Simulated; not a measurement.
Reaction (hydrogenolysis of a C–Br bond): `FC/C=C/Br` + H₂ → `C=CCF` + HBr

Computed with an electronic-structure code on PBE0-D4/def2-TZVP structures; ΔE is electronic, products minus reactants. CCSD(T)/CBS is the MP2 limit (def2-TZVPP, def2-QZVPP) plus CCSD(T) − MP2 in def2-TZVPP, frozen cores. This one scheme is used for every species. Functionals use def2-TZVPP. HSE06 is defined as in plane-wave codes. For Br outer-core shells are correlated without core-valence functions, which leaves a few kJ/mol of doubt a bond. Scalar relativity is left out up to krypton. Each species was taken in one conformer, which may not be the lowest.

**Question.** Is it downhill or uphill in electronic energy at CCSD(T)/CBS, and by how much? (An estimate is asked.)

**Answer.** The program gave: Downhill: ΔE = -73.3 kJ/mol.

**Question.** What do these levels give: B97M-V, r2SCAN0-D4, HSE06-D4, CAM-B3LYP-D4, ωB97M-V, B2PLYP, HSE06, MP2/def2-SVP, SCS-MP2/def2-TZVPP, CCSD/def2-TZVPP, SCS-MP2/def2-QZVPP, MP2/CBS(def2)? (Best estimate.)

**Answer.** The calculation gave: B97M-V -77.1, r2SCAN0-D4 -76.0, HSE06-D4 -72.1, CAM-B3LYP-D4 -79.3, ωB97M-V -75.8, B2PLYP -74.7, HSE06 -75.7, MP2/def2-SVP -83.0, SCS-MP2/def2-TZVPP -69.3, CCSD/def2-TZVPP -80.2, SCS-MP2/def2-QZVPP -69.4, MP2/CBS(def2) -64.6 kJ/mol.

Largest T1 diagnostic among the species: 0.011.

In def2-TZVPP, CCSD(T) changes the Hartree–Fock value by +25.7 kJ/mol (the triples alone add +6.6 kJ/mol) and MP2 changes it by +34.4 kJ/mol. From r2SCAN to r2SCAN0 (25 % exact exchange), in def2-TZVPP and without D4, ΔE moves by −6.8 kJ/mol.

Wall times of runs on species here (2 to 9 atoms): PBE0-D4/def2-TZVPP single point (4 runs), 0.05 to 2.6 s each; CCSD(T)/def2-SVP single point (4 runs), 0.1 to 7 s each; wB97M-V/def2-TZVPP single point (4 runs), 0.15 to 8 s each; PBE0-D4/def2-TZVP vibrational analysis (4 runs), 0.15 s to 1.9 min each. They ran on 2 to 4 threads of AMD EPYC 7B13 or AMD EPYC 7R13 (where recorded). Some hosts were shared with other jobs. The program was a development build.
